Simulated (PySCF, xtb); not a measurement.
CH4BrFOSi, SMILES CO[SiH](F)Br.

GFN2-xTB run with xtb at its own geometry gives an orbital gap of 6.61 eV and a dipole moment of 6.54 D.

Geometry: PBE0-D3(BJ)/def2-SVP. The structure was generated by enumeration, and PubChem lists no compound with its InChIKey, so it may never have been made. One conformer was computed; it need not be the lowest.

Question: What does PBE/def2-TZVP run with PySCF give? (Estimate from the structure and the level; the computed values follow.)

Answer: gap 6.80 eV (levels -7.32 and -0.52 eV), dipole 2.08 D.
